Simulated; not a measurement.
`BN([SiH2][SiH3])c1ccccc1` + `OC(O)[SiH2]Cl` → `OC(O)[SiH2][SiH3]` + `BN([SiH2]Cl)c1ccccc1`  (redistribution)

Calculated with an electronic-structure code (gas phase, PBE0-D4/def2-TZVP geometries, no zero-point term in ΔE). CCSD(T)/CBS is the MP2 limit (def2-TZVPP, def2-QZVPP) plus CCSD(T) − MP2 in def2-TZVPP, frozen cores. Functionals use def2-TZVPP. B3LYP here is the variant with VWN-RPA as its local correlation; programs differ in this. One conformer a species, not always the lowest.

| level | ΔE (kJ/mol) | difference from CCSD(T)/CBS |
| --- | --- | --- |
| PBE-D4 | -8.7 | 1.8 |
| r2SCAN-D4 | -10.2 | 0.3 |
| PBE0-D4 | -8.9 | 1.6 |
| ωB97M-V | -10.3 | 0.2 |
| B2PLYP | -12.3 | -1.8 |
| PBE | -11.6 | -1.1 |
| B3LYP | -13.6 | -3.1 |
| HF/def2-TZVPP | -14.9 | -4.4 |
| MP2/def2-TZVPP | -10.2 | 0.3 |
| SCS-MP2/def2-TZVPP | -10.9 | -0.4 |
| HF/def2-QZVPP | -14.7 | -4.2 |
| MP2/def2-QZVPP | -9.8 | 0.7 |
| SCS-MP2/def2-QZVPP | -10.6 | -0.1 |
| HF/CBS(def2) | -14.7 | -4.2 |
| MP2/CBS(def2) | -9.7 | 0.8 |
| CCSD/CBS(def2) | -11.2 | -0.7 |
| CCSD(T)/CBS | -10.5 | 0 |

Largest T1 diagnostic among the species: 0.013.

The D4 term adds +4.5 kJ/mol with B3LYP and +2.7 kJ/mol with PBE0; it sums over pairs of atoms, weighted by their polarisabilities, and B3LYP, whose exchange is more repulsive, gets the larger term. In def2-TZVPP, CCSD(T) changes the Hartree–Fock value by +3.9 kJ/mol (the triples alone add +0.7 kJ/mol) and MP2 changes it by +4.7 kJ/mol.

CCSD(T)/CBS has its own doubt, a few kJ/mol and more with outer-core shells, so smaller differences from it don't rank the levels.

Wall times of runs on species here (10 to 22 atoms): PBE0-D4/def2-TZVPP single point (4 runs), 3 to 7 s each on 4 threads, plus one NVIDIA H100 GPU for 2 of the runs; PBE0-D4/def2-TZVP vibrational analysis, 2.2 min on 4 threads. They ran on various AMD EPYC and Arm Neoverse processors. The hosts and some GPUs were shared with other jobs. The program was a development build.
